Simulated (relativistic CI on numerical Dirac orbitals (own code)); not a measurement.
**Line list: Electric-dipole lines, Md LVIII**

These numbers are calculated, not measured: Dirac-Coulomb-Breit CI, separate exchange-only KLI orbitals for each configuration, model QED (radiative potential, 1s self-energy scaled to tabulated hydrogen-like ionisation energies), unscaled Slater integrals (own radial code, finite nucleus).

Configurations in the expansion (outside the closed core [Ar] 3d10): 4s2 4p6 4d8, 4s2 4p6 4d7 4f, 4s2 4p5 4d9, 4s2 4p5 4d8 4f, 4s 4p6 4d9, 4s 4p6 4d8 4f, 4s2 4p6 4d7 5s, 4s2 4p6 4d6 4f 5s, 4s2 4p6 4d7 5p, 4s2 4p5 4d8 5s, 4s2 4p6 4d7 5f, 4s2 4p6 4d6 5s 5p, 4p6 4d9 4f, 4s2 4p6 4d7 6p, 4s 4p6 4d8 5p, 4p6 4d9 5p, 4p6 4d10, 4p5 4d10 4f, 4p6 4d9 5s, 4p5 4d10 5s, 4p5 4d9 4f 5s. Double excitations out of closed p, d and f shells are left out; levels of such configurations are missing from the list, as are those of other unlisted configurations, and high levels can miss mixing partners.

```csv
λ vac (nm),Lower,Upper,A (s⁻¹),E lower (eV),E upper (eV)
2.5994,4s2 4p6 4d8 3F_4 [1],4s2 4p6 4d7 4f 3F°_3 [141],3.95e+12,0.000,476.967
2.6058,4s2 4p6 4d8 3F_4 [1],4s2 4p6 4d7 4f 3D°_3 [139],4.09e+12,0.000,475.799
2.6274,4s2 4p6 4d8 1D_2 [2],4s2 4p6 4d7 4f 3P°_2 [142],8.34e+12,5.759,477.646
2.6370,4s2 4p6 4d8 3F_4 [1],4s2 4p6 4d7 4f 3F°_4 [132],7.26e+12,0.000,470.171
2.6377,4s2 4p6 4d8 1D_2 [2],4s2 4p6 4d7 4f 3D°_3 [139],2.23e+12,5.759,475.799
2.6381,4s2 4p6 4d8 3F_3 [4],4s2 4p6 4d7 4f 3F°_3 [203],4.11e+12,88.353,558.319
2.6397,4s2 4p6 4d8 1S_0 [3],4s2 4p6 4d7 4f 1P°_1 [151],9.50e+12,19.819,489.515
2.6426,4s2 4p6 4d8 1D_2 [2],4s2 4p6 4d7 4f 3S°_1 [138],6.87e+12,5.759,474.927
2.6450,4s2 4p6 4d8 3P_1 [6],4s2 4p6 4d7 4f 3D°_1 [210],6.79e+12,97.396,566.151
2.6450,4s2 4p6 4d8 3F_4 [1],4s2 4p6 4d7 4f 3D°_3 [131],1.70e+12,0.000,468.747
2.6474,4s2 4p6 4d8 3P_2 [5],4s2 4p6 4d7 4f 3D°_2 [206],5.41e+12,94.541,562.863
2.6481,4s2 4p6 4d8 1D_2 [2],4s2 4p6 4d7 4f 1F°_3 [136],3.53e+12,5.759,473.964
2.6546,4s2 4p6 4d8 3F_4 [1],4s2 4p6 4d7 4f 3G°_5 [127],8.77e+12,0.000,467.049
2.6599,4s2 4p6 4d8 3F_3 [4],4s2 4p6 4d7 4f 3D°_2 [198],3.91e+12,88.353,554.472
2.6638,4s2 4p6 4d8 1G_4 [7],4s2 4p6 4d7 4f 1H°_5 [207],8.86e+12,97.560,563.001
2.6653,4s2 4p6 4d8 3F_4 [1],4s2 4p6 4d7 4f 3F°_4 [125],2.27e+12,0.000,465.171
2.6774,4s2 4p6 4d8 3F_3 [4],4s2 4p6 4d7 4f 3G°_4 [197],7.32e+12,88.353,551.432
2.6805,4s2 4p6 4d8 3P_2 [5],4s2 4p6 4d7 4f 3D°_3 [202],5.52e+12,94.541,557.084
2.6829,4s2 4p6 4d8 1G_4 [7],4s2 4p6 4d7 4f 1G°_4 [204],6.95e+12,97.560,559.692
2.6869,4s2 4p6 4d8 3F_2 [8],4s2 4p6 4d7 4f 3G°_3 [222],8.36e+12,181.508,642.950
2.8178,4s2 4p6 4d8 3F_2 [8],4s2 4p6 4d7 4f 3F°_2 [217],4.17e+12,181.508,621.512
3.0078,4s2 4p6 4d7 4f 3G°_4 [10],4s2 4p5 4d8 4f 3F_3 [264],2.67e+12,321.700,733.908
3.0093,4s2 4p6 4d7 4f 3I°_7 [29],4s2 4p5 4d8 4f 3H_6 [306],3.48e+12,354.797,766.806
3.0146,4s2 4p6 4d7 4f 5I°_8 [27],4s2 4p5 4d8 4f 5H_7 [303],4.26e+12,352.070,763.355
3.0176,4s2 4p6 4d7 4f 3I°_7 [16],4s2 4p5 4d8 4f 3H_6 [273],4.08e+12,328.307,739.179
3.0239,4s2 4p6 4d7 4f 5G°_5 [11],4s2 4p5 4d8 4f 3G_4 [265],2.75e+12,324.140,734.153
3.1838,4s2 4p6 4d7 4f 3H°_6 [15],4s2 4p5 4d8 4f 3H_6 [248],1.92e+12,327.645,717.063
3.1947,4s2 4p6 4d7 4f 5I°_8 [27],4s2 4p5 4d8 4f 5I_8 [277],1.89e+12,352.070,740.163
3.1997,4s2 4p6 4d7 4f 3I°_7 [16],4s2 4p5 4d8 4f 3I_7 [246],2.07e+12,328.307,715.793
3.2967,4s2 4p6 4d8 3F_4 [1],4s2 4p6 4d7 4f 3G°_5 [39],7.17e+11,0.000,376.089
```

Terms are leading LS components. Brackets give the number of a level in order of energy, since labels repeat. The list gives strong lines, with weight on those to low levels, without lines whose two gauges differ by over a factor of 2.5, among the lowest 400 of 2840 levels, so that lines to higher ones, which can be the strongest, are missing. Levels whose partners in the same complex of configurations lie outside the list can be far off, and so can their lines. Rates are taken at the computed energies, electric ones in the length gauge.

At this charge energies of transitions that change n are usually good to better than 1 %, and those within a shell (Δn = 0) to a few per cent.

LS names give the leading component of a level, which can be under half, so a name can repeat, a term be missing and a line seem to break the LS rules.

The calculation behind this needed 4.5 s on one thread of Intel Xeon Platinum 8259CL (Skylake/Cascade Lake). The host was shared with other jobs, which can slow a run.
